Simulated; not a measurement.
The numbers below are computed, except where a source is named.
All-electron atom: At in [Xe] 4f14 5d10 6s1.5 6p5.5 (fractional occupations, a model configuration).

Level of theory: scalar-relativistic Kohn-Sham, PBEsol, spin-polarised, spherical densities, finite nucleus; open shells are filled with parallel spins first (spin-orbit coupling, left out, can overturn this in heavy ions); Fermi nuclear charge, rms radius 5.5391 fm (a radial shooting solver on a logarithmic mesh with Libxc functionals).

Energy parts (eV):
total: -621883.12
kinetic: 709880.31
electron-nucleus: -1557887.84
Hartree: 237147.53
exchange-correlation: -11023.13

Orbitals (lengths in bohr, moments of r in powers of bohr; <r^-3> diverges for s and p1/2):
\begin{tabular}{lrrr}
orbital & occ. & eigenvalue (eV) & <r^-3> \\ \hline
1s up & 1 & -95825.84 & - \\
1s down & 1 & -95825.81 & - \\
2s up & 1 & -17375.17 & - \\
2s down & 1 & -17375.15 & - \\
2p up & 3 & -14786.41 & 34160 \\
2p down & 3 & -14786.39 & 34160 \\
3s up & 1 & -4239.967 & - \\
3s down & 1 & -4239.949 & - \\
3p up & 3 & -3505.132 & 8033 \\
3p down & 3 & -3505.113 & 8033 \\
3d up & 5 & -2787.762 & 952.3 \\
3d down & 5 & -2787.745 & 952.3 \\
4s up & 1 & -998.8263 & - \\
4s down & 1 & -998.7979 & - \\
4p up & 3 & -758.0354 & 2018 \\
4p down & 3 & -758.0040 & 2018 \\
4d up & 5 & -489.3929 & 213.7 \\
4d down & 5 & -489.3573 & 213.7 \\
4f up & 7 & -195.4237 & 45.00 \\
4f down & 7 & -195.3851 & 45.00 \\
5s up & 1 & -187.2136 & - \\
5s down & 1 & -187.1416 & - \\
5p up & 3 & -117.6624 & 410.4 \\
5p down & 3 & -117.5749 & 410.7 \\
5d up & 5 & -40.4766 & 30.95 \\
5d down & 5 & -40.2729 & 31.11 \\
6s up & 1 & -20.1825 & - \\
6s down & 0.5 & -19.5605 & - \\
6p up & 3 & -7.2638 & 41.43 \\
6p down & 2.5 & -6.7264 & 40.29 \\
\end{tabular}

The highest occupied level is 6p down at -6.726 eV. Summed over all electrons, <r^2> = 76.98 bohr^2, which gives a Langevin (diamagnetic) susceptibility term of -61 x 10^-6 cm^3/mol.

The run behind this took 0.29 s (wall time) on one thread (processor not recorded).
